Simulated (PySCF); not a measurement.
Levels of Fr⁷⁶⁺ from EOM-EA-GCCSD

Reference: closed-shell Fr⁷⁷⁺, [Ne]; one electron is added. Calculated with PySCF 2.14, two-component X2C-1e with screened spin-orbit coupling, an uncontracted even-tempered set (16 s from 17 bohr⁻², ratio 2.6; 14 p from 22 bohr⁻², ratio 2.6; 6 d from 22 bohr⁻², ratio 2.8; 3 f from 460 bohr⁻², ratio 2.8); frozen 1s2; the 50 highest virtual spinors dropped; of the others 52 kept and the rest restored at second order. No Breit or QED terms. Binding energies in eV.

| level | Koopmans | second order | EOM-CCSD |
| --- | --- | --- | --- |
| 3s1/2 | 10595.6 | 10596.6 | 10596.6 |
| 3p1/2 | 10387.2 | 10388.4 | 10388.4 |
| 3p3/2 | 9566.1 | 9567.1 | 9567.1 |
| 3d3/2 | 9332.6 | 9333.4 | 9333.4 |
| 3d5/2 | 9153.7 | 9154.3 | 9154.3 |

Electric-dipole lines between these computed levels:

```
lower  upper  ΔE (eV)  vacuum wavelength (nm)
3s1/2  3p1/2   208.21                   5.955
3s1/2  3p3/2   1029.5                   1.204
3p1/2  3d3/2   1055.0                   1.175
3p3/2  3d3/2   233.68                   5.306
3p3/2  3d5/2   412.73                   3.004
```

For comparison, the ionisation energy of Fr⁷⁶⁺ is 10590 ± 110 eV (theoretical estimate listed by NIST; NIST Atomic Spectra Database, ionization energies).

Only part of the computed levels is shown.
